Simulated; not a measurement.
## One elementary step

Start structure (Si4H13ClO, closed shell), relaxed at PBE0-D4/def2-TZVP:

```xyz
19
angstrom
Si -0.9103 -0.0463 -1.0195
Si 1.1886 0.8433 -1.5519
Si -1.6998 0.7244 1.0434
Si -0.9109 -2.3919 -1.1249
H -1.8551 0.4946 -2.0428
H 1.6541 -0.3501 1.7615
Cl 1.5494 -1.6422 1.5759
H 0.8898 1.7934 2.3051
O 1.6905 1.4183 1.9261
H 1.3321 0.9956 -3.0243
H 1.3394 2.2067 -0.9513
H 2.3008 0.0052 -1.0381
H -3.1847 0.6487 1.0870
H -1.1466 -0.0545 2.1808
H -1.3129 2.1543 1.2433
H -1.8766 -2.8305 -2.1694
H -1.3257 -2.9708 0.1784
H 0.4391 -2.8967 -1.4836
H 1.8387 1.8986 1.1042
```

The step: Si₄H₁₀ ([SiH3][SiH]([SiH3])[SiH3]) + HCl + H₂O → Si₃H₇Cl ([SiH3][SiH]([SiH3])[Cl]) + SiH₄ + H₂O; bonds formed: Si1–Cl7, Si2–H8, H6–O9; bonds broken: Si1–Si2, H6–Cl7, H8–O9. Computed with an electronic-structure code (basis: def2-TZVPP and def2-QZVPP); correlated methods freeze the cores. Extrapolation: Hartree–Fock as exp(−7.88 √X), correlation as X^−2.97. Energies below are by CCSD(T) at an estimated basis limit (MP2 extrapolated from triple and quadruple zeta, plus CCSD(T) − MP2 in triple zeta).

Task: What are the electronic barrier and the energy of the step, from the start structure to the end structure? (To be estimated.)

Result: The calculation gives: Barrier 1.928 eV; step energy -0.658 eV (downhill); reverse barrier, their difference, 2.586 eV. Barrier and step energy count from the start structure, the reverse barrier from the end structure.

The saddle point: One imaginary mode of 1100i cm⁻¹.
```tsv
pair	start (Å)	saddle (Å)	end (Å)
Si1–Cl7	3.92	2.84	2.09
Si2–H8	3.98	1.81	1.49
H6–O9	1.78	1.03	0.96
Si1–Si2	2.34	2.47	4.33
H6–Cl7	1.31	1.86	2.65
H8–O9	0.96	1.41	3.07
```

Zero-point energy (harmonic, PBE0-D4): ZPE is 3.174 eV at the start and 3.136 eV at the saddle, so the barrier goes from 1.928 to 1.890 eV.

T1 diagnostic: at most 0.014.

Labels in which every atom is bracketed show which atoms are joined, not bond orders.

For scale, one of the runs: CCSD(T)/def2-TZVPP, 423 basis functions, launched by `dft run in.yaml --threads 4 --pin off --events-out ev --progress --plain --max-ram 46080MiB --backend cuda --devices 0, --max-vram 37GiB`. Hardware: 4 CPU threads of an AMD EPYC 7R13 and a share of one NVIDIA H100, shared host. Wall time 33 s; peak host memory 1.1 GiB.
